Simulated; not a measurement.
PBE against B3LYP (VWN5) for C3H9Ge (SMILES C[C](C)[GeH3]), multiplicity 2. Each level is taken at its own relaxed geometries (where no basis is named, def2-TZVP; DFT functionals carry a dispersion term only where D3 is named).

The structure compared is the lowest at B3LYP (VWN5) among those that both levels reach and that pass the checks made (modes over 15 cm⁻¹, clear bonding, no singlet with degenerate open orbitals and, where defined, T1 under 0.022 for singlets or 0.03 for open shells and <S²> within 0.1 of the pure value). Its geometry at B3LYP (VWN5):

```xyz
13

C     -0.4196     1.5107     0.0812
C     -0.1199     0.0468     0.0885
C     -1.2856    -0.8850     0.1664
Ge     1.6784    -0.6146    -0.2135
H     -0.9624     1.8029    -0.8307
H     -1.0728     1.7847     0.9203
H      0.4756     2.1322     0.1384
H     -1.9086    -0.8219    -0.7389
H     -0.9929    -1.9294     0.2857
H     -1.9456    -0.6233     1.0041
H      1.8524    -1.9913     0.4604
H      1.9928    -0.7935    -1.7205
H      2.7080     0.3815     0.3583
```
Charge 0, spin multiplicity 2.

| quantity | PBE | B3LYP (VWN5) | PBE − B3LYP (VWN5) |
|---|---|---|---|
| mean C–C bond (Å) | 1.493 | 1.494 | -0.001 |
| mean C–Ge bond (Å) | 1.939 | 1.940 | 0.000 |
| mean C–H bond (Å) | 1.105 | 1.097 | +0.008 |
| mean Ge–H bond (Å) | 1.554 | 1.545 | +0.009 |
| highest mode (cm⁻¹) | 3030 | 3083 | -54 |
| harmonic zero-point energy (kcal/mol) | 62.13 | 63.85 | -1.71 |

The ab initio and DFT runs are unrestricted. Only some starts were tried; other isomers or loose complexes may lie lower. Modes are matched by rank, not by symmetry. 

B3LYP (VWN5) is itself an approximate functional, so these are differences between two approximations. Differences are taken before rounding.
Like structures have the same bonds, angles within 12° and torsions within 30°; open shells and d-metal species must also agree within 0.045 Å and 12 % in the top mode, and such a diatomic may not be both longer by over 0.015 Å and stiffer by over 3 % at one level, to screen out the grossest mismatches of electronic state.
Bonds are judged by distance (1.2 times the sum of covalent radii, 1.32 for bridging hydrogen, 1.5 where pieces are held stiffly; atoms across a flat four-ring of two O, N, S or halogen bridges, and doubly bridged s-block atoms, are not joined).
